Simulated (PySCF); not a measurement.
# A survey of 29Si NMR shifts

[PySCF 2.14.0 with density-fitted response routines: shielding tensors at PBE0/pcSseg-1 (GIAO); GFN2-xTB geometry; single conformer; no relativistic terms; gas phase; averaged over atoms made equivalent by symmetry, fast rotation or ring inversion]

Shieldings were converted by a linear fit to measured shifts: 29Si: δ = 279.94 − 0.822σ (rms 8.9 ppm, 72 shifts, 25.8 ppm with the 6 outliers that the fit left out vs TMS, solution or neat liquid). Occasional misses reach two or three times the rms, and more in compound classes unlike the fitted ones.

Give the 29Si shifts of `N#CC1=C(CCO)[SiH2][SiH2]1`, `C[Si@@H](S)N([SiH3])[SiH3]`, `N#C[Si]1(O[SiH3])CC=CC1`, `CN(C)CC([SiH3])[SiH3]`, `C#CC(=O)[C@@H]1C[SiH2][Si@H]1N`, `[SiH3]n1nccn1`.

Results:


| compound | environment | δ (ppm) |
| --- | --- | --- |
| [N:1]#[C:2][C:3]1=[C:4]([CH2:5][CH2:6][OH:7])[SiH2:8][SiH2:9]1 | Si9: silicon bonded to C, Si, 2 H, in a 4-membered ring | -44.8 |
| [N:1]#[C:2][C:3]1=[C:4]([CH2:5][CH2:6][OH:7])[SiH2:8][SiH2:9]1 | Si8: silicon bonded to C, Si, 2 H, in a 4-membered ring | -57.4 |
| [CH3:1][Si@@H:2]([SH:3])[N:4]([SiH3:5])[SiH3:6] | Si2: silicon bonded to C, N, S, H | -3.5 |
| [CH3:1][Si@@H:2]([SH:3])[N:4]([SiH3:5])[SiH3:6] | Si5/6: silicon bonded to N, 3 H (×2) | -50.3 |
| [N:1]#[C:2][Si:3]1([O:4][SiH3:5])[CH2:6][CH:7]=[CH:8][CH2:9]1 | Si3: silicon bonded to 3 C, O, in a 5-membered ring | -16.2 |
| [N:1]#[C:2][Si:3]1([O:4][SiH3:5])[CH2:6][CH:7]=[CH:8][CH2:9]1 | Si5: silicon bonded to O, 3 H | -39.2 |
| CN(C)CC([SiH3])[SiH3] | silicon bonded to C, 3 H (×2) | -69.4 |
| [CH:1]#[C:2][C:3](=[O:4])[C@@H:5]1[CH2:6][SiH2:7][Si@H:8]1[NH2:9] | Si8: silicon bonded to C, N, Si, H, in a 4-membered ring | 8.0 |
| [CH:1]#[C:2][C:3](=[O:4])[C@@H:5]1[CH2:6][SiH2:7][Si@H:8]1[NH2:9] | Si7: silicon bonded to C, Si, 2 H, in a 4-membered ring | -44.8 |
| [SiH3]n1nccn1 | silicon bonded to N, 3 H | -43.9 |

Cost: 6 timed runs behind this (PBE0/pcSseg-1 NMR shielding; inputs of 11 to 22 atoms) needed 11 s to 1.8 min of wall time each (median 94 s), on one thread of various Arm Neoverse and Intel Xeon processors. The hosts were shared with other jobs, which can slow a run.
